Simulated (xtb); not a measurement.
xtb input:

```bash
xtb mol.xyz --gfn 2 --sp --chrg 1 --uhf 5
```
mol.xyz:
```
3

Fe     0.00000000     0.00000000     0.00000000
F      0.00000000     0.00000000     1.75867344
F     -0.00000000    -0.00000000    -1.75867344
```

Problem. Predict the final energy.

Solution. -12.05579 Eh (GFN2-xTB).
